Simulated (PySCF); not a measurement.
Geometry:
```csv
atom,x (Å),y (Å),z (Å)
Ru1,-0.021,0.040,-0.609
C2,0.749,-1.078,1.158
C3,-0.680,-1.080,1.226
C4,-1.141,0.257,1.312
C5,0.017,1.115,1.300
C6,1.173,0.287,1.227
H7,1.395,-1.955,1.126
H8,-1.316,-1.966,1.190
H9,-2.179,0.576,1.401
H10,0.014,2.201,1.389
H11,2.205,0.638,1.225
C12,1.540,0.255,-1.686
O13,2.500,0.404,-2.268
C14,-0.908,1.458,-1.535
O15,-1.432,2.335,-2.025
N16,-0.765,-1.353,-1.857
N17,-1.179,-2.136,-2.513
```

Total charge +1.

Geometry: PBE0-D3(BJ)/def2-SVP; GIAO absolute shieldings from PySCF 2.14, gas phase, scalar relativity only through the core potential, averaged over equivalent atoms.

At wB97X-D/pcSseg-1 (def2-TZVP on Ru) (252 basis functions, 3.3 min wall time on 1 thread of an AMD EPYC, shared host):
```csv
atoms,σ (ppm)
C12/C14,-31.9
C2/C3/C4/C5/C6,91.3
H7/H8/H9/H10/H11,25.87
O13/O15,-116.6
N17,-150.9
N16,-51.8
```

What do these become at PBE0/pcSseg-1 (def2-TZVP on Ru)?

## Answers


```csv
atoms,σ at PBE0/pcSseg-1 (def2-TZVP on Ru),change
C12/C14,-29.3,+2.6
C2/C3/C4/C5/C6,90.6,-0.7
H7/H8/H9/H10/H11,25.69,-0.18
O13/O15,-113.1,+3.5
N17,-148.4,+2.5
N16,-48.1,+3.7
```

The largest change is at N16 (nitrogen bonded to N, Ru). Cost: 252 basis functions, 3.1 min wall time on 1 thread of an AMD EPYC, shared host.

Ru is described by an effective core potential, so it has no shielding of its own here; spin–orbit effects on the atoms bonded to it, which can be large, are absent, and the values of these neighbours are rough. The averaged C atoms aren't alike in the static structure (σ from 73 to 101 ppm); the average presumes fast exchange among these sites.
